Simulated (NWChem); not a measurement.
```csv
,SMILES,formula,geometry optimised at
A,[PH2][AlH][PH2],AlP2H5,PBE0/def2-SVP
B,C(=C/C)/C,C4H8,B3LYP/6-31G* (spherical d)
C,[NH]=[W]([OH])([F])=[O],WNH2O2F,PBE-D3(BJ)/def2-SVP
D,C[O][Sn][NH2],"CH5NOSn, singlet",PBE-D3(BJ)/def2-SVP
```

**Question.** Rank by dipole moment, lowest first, as NWChem gives it at LRC-wPBEh/def2-SVP; def2 core potentials past Kr. Flexible species stand in one conformer each, which need not be the lowest.

**Answer.** B (0.24 D), A (1.79 D), D (2.22 D), C (3.26 D)
